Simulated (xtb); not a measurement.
xtb input (GFN1-xTB):

```bash
xtb mol.xyz --gfn 1 --sp --chrg 0 --uhf 1
```
mol.xyz:
```
1

Cu     0.00000000     0.00000000     0.00000000
```

End of the output:

```
         :::::::::::::::::::::::::::::::::::::::::::::::::::::
         ::                     SUMMARY                     ::
         :::::::::::::::::::::::::::::::::::::::::::::::::::::
Note: The following floating-point exceptions are signalling: IEEE_DENORMAL
normal termination of xtb
         :: total energy              -4.390889612685 Eh    ::
         :: gradient norm              0.000000000000 Eh/a0 ::
         :: HOMO-LUMO gap              3.954148000000 eV    ::
         ::.................................................::
         :: SCC energy                -4.390889612685 Eh    ::
         :: -> electrostatic           0.001157788813 Eh    ::
         :: repulsion energy           0.000000000000 Eh    ::
         :: dispersion energy          0.000000000000 Eh    ::
         :: halogen bond corr.         0.000000000000 Eh    ::
         :: add. restraining           0.000000000000 Eh    ::
         :: total charge               0.000000000000 e     ::
         :::::::::::::::::::::::::::::::::::::::::::::::::::::

           -------------------------------------------------
          |                Property Printout                |
           -------------------------------------------------

    * Orbital Energies and Occupations

         #    Occupation            Energy/Eh            Energy/eV
      -------------------------------------------------------------
         1        2.0000           -0.4240631             -11.5393
         2        2.0000           -0.4240631             -11.5393
         3        2.0000           -0.4240631             -11.5393
         4        2.0000           -0.4240631             -11.5393
         5        2.0000           -0.4240631             -11.5393
         6        1.0000           -0.3256540              -8.8615 (HOMO)
         7                         -0.1803417              -4.9073 (LUMO)
         8                         -0.1803417              -4.9073
         9                         -0.1803417              -4.9073
      -------------------------------------------------------------
                  HL-Gap            0.1453123 Eh            3.9541 eV
             Fermi-level           -0.3139282 Eh           -8.5424 eV

  Mulliken/CM5 charges         n(s)   n(p)   n(d)
     1Cu    0.00000  0.00000   1.000  0.000 10.000

Wiberg/Mayer (AO) data.
largest (>0.10) Wiberg bond orders for each atom

 ---------------------------------------------------------------------------
     #   Z sym  total        # sym  WBO       # sym  WBO       # sym  WBO
 ---------------------------------------------------------------------------
     1  29 Cu   0.000
 ---------------------------------------------------------------------------

 dipole moment from electron density (au)
     X       Y       Z
   0.0000   0.0000   0.0000  total (Debye):    0.000

           -------------------------------------------------
          | TOTAL ENERGY               -4.390889612685 Eh   |
          | GRADIENT NORM               0.000000000000 Eh/α |
          | HOMO-LUMO GAP               3.954148000000 eV   |
           -------------------------------------------------

------------------------------------------------------------------------
------------------------------------------------------------------------
 total:
 SCF:
```
